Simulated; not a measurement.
Results of a calculation; reference values are marked as such.
Cm2+, configuration [Rn] 5f8. Code: a radial shooting solver on a logarithmic mesh with Libxc functionals. Model: scalar-relativistic Kohn-Sham, exchange-only B88, spin-polarised, spherical densities, point nucleus; open shells are filled with parallel spins first (spin-orbit coupling, left out, can overturn this in heavy ions).

Local quantities along the radius. ELF = 1/(1 + alpha^2) is the electron localisation function; alpha = (tau - tau_W)/tau_unif compares the Pauli kinetic energy density with that of the uniform gas (summed over spins); s = |grad rho|/(2 (3 pi^2)^(1/3) rho^(4/3)) is the reduced gradient. tau is taken from the large components.

r (bohr)     ELF    alpha       s
0.0009471  1.000  0.01944  0.9807
0.001263   0.999  0.02286  0.8587
0.001698   0.999  0.02811  0.7684
0.002283   0.999  0.03639  0.7084
0.00307    0.997  0.05036  0.6753
0.004095   0.994  0.07495  0.6674
0.005505   0.985   0.1251  0.6834
0.007401   0.948   0.2354  0.7197
0.009951   0.805   0.4915  0.7542
0.01327    0.508   0.9846  0.7155
0.01784    0.335    1.409  0.5120
0.02399    0.465    1.072  0.3054
0.03225    0.702   0.6518  0.3048
0.04302    0.725   0.6164  0.4159
0.05784    0.468    1.067  0.4663
0.07776    0.379    1.281  0.2570
0.1046     0.657   0.7221  0.2365
0.1394     0.627   0.7715  0.4171
0.1875     0.312    1.483  0.3192
0.2521     0.613   0.7941  0.1754
0.3389     0.675   0.6934  0.4213
0.4556     0.318    1.464  0.5069
0.6077     0.539   0.9251  0.2770
0.817      0.593   0.8279  0.4506
1.098      0.426    1.161  0.5133
1.477      0.536   0.9304  0.5656
1.97       0.515   0.9707  0.9149
2.648      0.201    1.994   1.773
3.561      0.016    7.800   3.981
4.787      0.000    50.48   10.28

On this mesh the ELF has minima near r = 0.018, 0.067, 0.19, 0.46, 1.1 bohr, which separate the shells, and maxima near 0.037 (0.75), 0.12 (0.70), 0.29 (0.71), 0.71 (0.64), 1.7 (0.56).

Self-consistent cycle (total energy in hartree, residual of the potential): 1: -31202.65754, 2e+01; 2: -31219.90988, 1e+01; 3: -31221.82539, 2e+00; 4: -31221.15335, 1e+00; 5: -31221.35562, 4e-01; 6: -31221.40615, 9e-02; 7: -31221.40961, 3e-03; 8: -31221.40969, 7e-03; 9: -31221.40973, 6e-04; 10: -31221.40973, 3e-04; 11: -31221.40973, 5e-06; 12: -31221.40973, 1e-05; 13: -31221.40973, 4e-07; 14: -31221.40973, 2e-08.

Time and hardware: the run behind this took 0.48 s (wall time) on one thread of Arm Neoverse N1. The host was shared, so the time is rough.
